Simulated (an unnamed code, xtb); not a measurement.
**Two structures of FGeH4Si2+**

Structure I: a singlet given by its coordinates. Structure II: a singlet given by its coordinates. Both are isolated ions in the gas phase, relaxed with B3LYP-D3(BJ)/def2-SVP.

I (Å):

```csv
atom,x (Å),y (Å),z (Å)
F,-1.9758,1.9040,-1.0952
Ge,0.8213,3.7456,-0.3776
Si,-0.9650,2.0764,0.1452
Si,1.3731,1.2908,-0.6888
H,-1.4726,1.4924,1.4092
H,1.3931,0.7459,-2.0679
H,-0.0175,0.6225,-0.1797
H,2.2503,0.6722,0.3369
```

Close contacts (Å): F1–Si3 1.61, Ge2–Si3 2.50, Ge2–Si4 2.54, Si3–Si4 2.60, Si3–H5 1.48, Si3–H7 1.77, Si4–H6 1.48, Si4–H7 1.62, Si4–H8 1.48.

II (Å):

```xyz
8

F    -0.4807    3.2325   -0.4145
Ge   -0.4000    2.5462   -2.3653
Si    0.5113    0.5714   -1.0397
Si    0.1114    2.0277    0.7644
H     1.9461    0.2913   -1.3118
H     1.2453    2.7178    1.4167
H    -1.0584    1.8060    1.6418
H    -0.3698   -0.6254   -1.0852
```

Close contacts (Å): F1–Ge2 2.07, F1–Si4 1.79, Ge2–Si3 2.55, Si3–Si4 2.35, Si3–H5 1.49, Si3–H8 1.49, Si4–H6 1.48, Si4–H7 1.48.

Question: Estimate which is lower in electronic energy at CCSD(T)/def2-SVP + ΔMP2/def2-TZVPP, and by roughly how much.

Answer: The CCSD(T)/def2-SVP + ΔMP2/def2-TZVPP calculation puts structure II lower, by 23.2 kJ/mol.

Level by level:

| level | geometry | E(II) − E(I) (kJ/mol) | departure from the last row (kJ/mol) | job, with rough time for the two |
| --- | --- | --- | --- | --- |
| B3LYP-D3(BJ)/def2-SVP | B3LYP-D3(BJ)/def2-SVP | −53.1 | −29.9 | optimisation, 78 s |
| HF/def2-SVP | B3LYP-D3(BJ)/def2-SVP | −82.8 | −59.6 | part of the CCSD(T) run |
| MP2/def2-SVP | B3LYP-D3(BJ)/def2-SVP | −55.8 | −32.6 | part of the CCSD(T) run |
| CCSD(T)/def2-SVP | B3LYP-D3(BJ)/def2-SVP | −58.5 | −35.4 | single point |
| CCSD(T)/def2-SVP + ΔMP2/def2-TZVPP | B3LYP-D3(BJ)/def2-SVP | −23.2 |  | single point, 17 s |

None of the levels shown reverses the order. The largest departure from CCSD(T)/def2-SVP + ΔMP2/def2-TZVPP is that of HF/def2-SVP, 59.6 kJ/mol. Levels run at GFN2-xTB geometries aren't shown. The last row adds to CCSD(T) the change of the MP2 difference between the two basis sets, here +35.4 kJ/mol, a large step that makes the value less sure.

With harmonic frequencies from B3LYP-D3(BJ)/def2-SVP (ideal gas, rigid rotor, one conformer each, 400 K, 1 atm): the zero-point term adds +1.4 kJ/mol; ΔH is −22.4 and ΔG −18.9 kJ/mol.

The correlated steps freeze 20 core orbitals; the filled d shell of Ge is correlated, in a basis made for valence electrons. Mirror images aren't counted in ΔG. Run with the unnamed code; the last row on 2 threads of Intel(R) Xeon(R) 6975P-C (Granite Rapids) on a shared host.

Timing: on 2 threads of Intel Xeon 6975P-C (Granite Rapids). The machines were shared with other jobs. The unnamed code was a development build.
